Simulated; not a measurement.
cis-NiI2(PMe2H)2 (C4H14I2NiP2) was relaxed with r2SCAN-D4 (def2-SVP) in these states: charge +1 doublet, neutral singlet, neutral triplet. The geometries follow in no particular order.

In the def2 sets I takes a core potential; there is no spin–orbit coupling.

A:

```xyz
23

Ni   -0.536    0.757    0.891
I    -2.635    0.553    2.308
I     0.034    3.070    1.775
P     1.193    0.966   -0.344
C     1.165    2.271   -1.628
C     2.835    1.123    0.450
H     1.449   -0.169   -1.174
H     0.255    2.166   -2.237
H     2.051    2.188   -2.277
H     1.143    3.252   -1.134
H     2.871    2.072    1.003
H     2.977    0.298    1.163
H     3.630    1.091   -0.311
P    -1.018   -1.189    0.159
C    -1.057   -2.592    1.336
C    -2.544   -1.369   -0.836
H    -0.069   -1.705   -0.777
H    -0.117   -2.618    1.906
H    -1.183   -3.540    0.791
H    -1.888   -2.441    2.040
H    -3.411   -1.163   -0.192
H    -2.536   -0.634   -1.655
H    -2.611   -2.385   -1.256
```

B:

Cartesian coordinates in Å:
```
Ni -0.543 -0.141 1.031
I -2.112 -1.713 2.224
I -0.939 1.041 3.222
P 0.682 1.433 0.242
C -0.188 3.020 0.009
C 2.205 1.803 1.174
H 1.191 1.182 -1.061
H -1.081 2.871 -0.615
H 0.481 3.744 -0.482
H -0.508 3.415 0.984
H 1.945 2.176 2.176
H 2.807 0.890 1.289
H 2.795 2.564 0.640
P -0.367 -1.400 -0.696
C 0.326 -3.060 -0.386
C -1.913 -1.646 -1.633
H 0.510 -0.901 -1.697
H 1.299 -2.972 0.119
H 0.460 -3.592 -1.341
H -0.353 -3.632 0.263
H -2.645 -2.176 -1.005
H -2.339 -0.673 -1.917
H -1.712 -2.233 -2.542
```

C:

```xyz
23

Ni    0.569   -0.618    0.909
I    -0.484   -2.896    1.206
I     2.427    0.767    1.911
P    -1.183    0.761    1.102
C    -1.779    0.833    2.831
C    -0.959    2.512    0.616
H    -2.370    0.410    0.399
H    -2.055   -0.183    3.150
H    -2.641    1.507    2.943
H    -0.948    1.181    3.464
H    -0.111    2.918    1.189
H    -0.704    2.572   -0.453
H    -1.862    3.111    0.808
P     1.087   -0.646   -1.269
C     2.548   -1.701   -1.588
C    -0.182   -1.243   -2.447
H     1.482    0.587   -1.862
H     3.393   -1.317   -0.998
H     2.816   -1.724   -2.655
H     2.316   -2.719   -1.239
H    -0.493   -2.250   -2.131
H    -1.065   -0.587   -2.407
H     0.199   -1.275   -3.480
```

Judge from the bond lengths which geometry belongs to which state (an estimate).

A is the neutral singlet (Ni1–P14 2.134 Å, Ni1–P4 2.134 Å, Ni1–I3 2.541 Å); B is the charge +1 doublet (Ni1–P14 2.145 Å, Ni1–P4 2.144 Å, Ni1–I3 2.521 Å); C is the neutral triplet (Ni1–P14 2.239 Å, Ni1–P4 2.238 Å, Ni1–I3 2.525 Å).

The restricted singlet is unstable towards broken spin symmetry in Hartree–Fock (as tested in another run); at r2SCAN-D4/def2-SVP this wasn't settled. At PBE0-D4/def2-TZVP a triplet lies 0.16 eV below the neutral singlet. The name describes the singlet; other states may take another shape. In the charge 1 doublet, I2 and I3 lie 3.16 Å apart (atoms count from 1), so these atoms are partly bonded to each other.

Time and hardware: 3 timed runs behind this (r2SCAN-D4/def2-SVP relaxation; inputs of 23 atoms) took 57 s to 10 min of wall time each, on 6 threads of Intel Xeon at 2.5 GHz. Launch command: `dft run in.yaml --threads 6 --pin off --events-out ev --progress --plain --max-ram 7833MiB`. The hosts were shared, so the times are rough. The program was a development build.
